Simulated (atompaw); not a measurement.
# How hard is this P (Z = 15) PAW (atompaw) potential?

| Quantity | Value |
| --- | --- |
| Element | phosphorus (P) |
| Generator | atompaw 4.2.0.5 |
| Type | PAW |
| Functional | PBE |
| Relativity | scalar-relativistic |
| Frozen core | [Ne] |
| Valence charge | 5 |
| Reference configuration | 3s2 3p1 (charge +2) |
| Partial waves | 3s (bound): rc 1.10 bohr; 3s channel at -1.95 Ry: rc 1.10 bohr; 3p (bound): rc 1.60 bohr; 3p channel at -1.4 Ry: rc 1.60 bohr; 3d channel at 0.5 Ry: rc 1.60 bohr |
| Local potential | ultrasoft scheme with l = 3 at 0 Ry, radius 1.25 bohr |
| Core correction | smooth core density matched at 1.35 bohr |
| Augmentation charge | besselshape compensation charge, radius 1.25 bohr; PAW radius 1.60 bohr; waves and projectors: custom polynom2 7 10 vanderbiltortho |

The pseudo-atom Hamiltonian at the reference potential is diagonalised in spherical Bessel functions j_l(qr) that vanish at 20 bohr, with q² up to the cutoff. All-electron valence levels (Ry): 3s -2.4957, 3p -1.7842.

Task: How do the lowest levels (Ry) of each channel move with the cutoff, and are there ghosts?

Result:

| cutoff (Ry) | s #1 | s #2 | s #3 | p #1 | p #2 | d #1 | f #1 | Σ f·Δε (mRy) |
| --- | --- | --- | --- | --- | --- | --- | --- | --- |
| 8 | -2.5701 | -0.8328 | -0.3740 | -1.7742 | -0.6048 | -0.7976 | -0.2916 | 158.9 |
| 15 | -2.5934 | -0.9789 | -0.5526 | -1.7842 | -0.6096 | -0.8357 | -0.2920 | 195.6 |
| 21 | -6.7896 | -2.4889 | -0.7931 | -1.7842 | -0.6096 | -0.8471 | -0.2921 | 13.6 |
| 35 | -11.5814 | -2.4937 | -0.7944 | -1.7842 | -0.6096 | -0.8528 | -0.2921 | 3.9 |
| 45 | -12.1748 | -2.4943 | -0.7945 | -1.7842 | -0.6096 | -0.8536 | -0.2921 | 2.8 |
| 60 | -12.2811 | -2.4945 | -0.7945 | -1.7842 | -0.6096 | -0.8538 | -0.2921 | 2.4 |
| 90 | -12.2859 | -2.4948 | -0.7946 | -1.7842 | -0.6096 | -0.8538 | -0.2921 | 1.8 |
| 110 | -12.2863 | -2.4948 | -0.7946 | -1.7842 | -0.6096 | -0.8538 | -0.2921 | 1.7 |
| 160 | -12.2900 | -2.4950 | -0.7947 | -1.7842 | -0.6096 | -0.8538 | -0.2921 | 1.4 |
| 200 | -12.2933 | -2.4952 | -0.7947 | -1.7842 | -0.6096 | -0.8538 | -0.2921 | 1.0 |
| 300 | -12.2981 | -2.4955 | -0.7948 | -1.7842 | -0.6096 | -0.8538 | -0.2921 | 0.3 |
| 400 | -12.2995 | -2.4957 | -0.7948 | -1.7842 | -0.6096 | -0.8538 | -0.2921 | 0.0 |

Result: ghost state, extra bound levels that the all-electron valence spectrum of the same l lacks: s at -167.3 eV (a true bound ghost makes a file unfit for plane-wave use); 10 mRy is reached at 25 Ry and 1 mRy at 230 Ry.

Timing: the atompaw run behind this took 1.3 s (wall time) on one thread (processor not recorded).
